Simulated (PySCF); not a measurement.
gallium atom (Ga), doublet.

PySCF was given this input:
```python
from pyscf import gto, scf, dft

mol = gto.M(
    atom='''
Ga    0.00000000    0.00000000    0.00000000
''',
    basis='aug-cc-pvdz',
    spin=1,
    verbose=4,
)

mf = dft.UKS(mol)
mf.xc = 'pbe0'
mf.kernel()
```

Q: What does this run give for the HOMO energy, <S^2>, dipole moment, number of basis functions, total energy?

A: 
The HOMO energy is -3.79 eV, the <S^2> is 0.754 and the dipole moment is 0.00 D. The number of basis functions comes out as 36 and the total energy comes out as -1924.5228 Eh.

These values belong to the state on which the SCF converged, which isn't shown to be the lowest.
